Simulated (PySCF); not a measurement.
**A survey of 17O NMR shifts**

PySCF calculation with PBE0/pcSseg-1 with gauge-including orbitals and structure optimised with GFN2-xTB; one computed conformer, rapidly exchanging positions averaged, relativity neglected, isolated molecule.

Shieldings were converted by a linear fit to measured shifts: 17O: δ = 266.70 − 0.911σ (rms 10.7 ppm, 155 shifts, 12.2 ppm with the 3 outliers that the fit left out vs liquid water, solution or neat liquid). A few per cent of atoms miss by over 2 rms, more outside the fitted compound classes.

(1) Give the 17O shifts of `COC[S@](=O)COC(F)(F)F`.

(2) Match the shifts 581.1, 391.3, 271.5, 22.4 ppm to `COc1nn[nH]c1C`, `O=C(F)C(F)(F)C(F)(F)F`, `C#CC(=O)C(C)(C)CF`, `Cc1nnc(Cl)o1`.

Answers

(1) 
| compound | environment | δ (ppm) |
| --- | --- | --- |
| [CH3:1][O:2][CH2:3][S@:4](=[O:5])[CH2:6][O:7][C:8]([F:9])([F:10])[F:11] | O7: ether oxygen | 60.6 |
| [CH3:1][O:2][CH2:3][S@:4](=[O:5])[CH2:6][O:7][C:8]([F:9])([F:10])[F:11] | O5: S=O oxygen | 13.3 |
| [CH3:1][O:2][CH2:3][S@:4](=[O:5])[CH2:6][O:7][C:8]([F:9])([F:10])[F:11] | O2: ether oxygen | -15.7 |

(2) 581.1: C#CC(=O)C(C)(C)CF (ketone oxygen); 391.3: O=C(F)C(F)(F)C(F)(F)F (carbonyl oxygen); 271.5: Cc1nnc(Cl)o1 (aromatic ring oxygen); 22.4: COc1nn[nH]c1C (ether oxygen).

Cost: 5 timed runs behind this (PBE0/pcSseg-1 NMR shielding; inputs of 10 to 18 atoms) took 21 to 84 s of wall time each (median 34 s), on one thread of Arm Neoverse N1 or Arm Neoverse V1 (where recorded). Some hosts were shared with other jobs, which can slow a run.
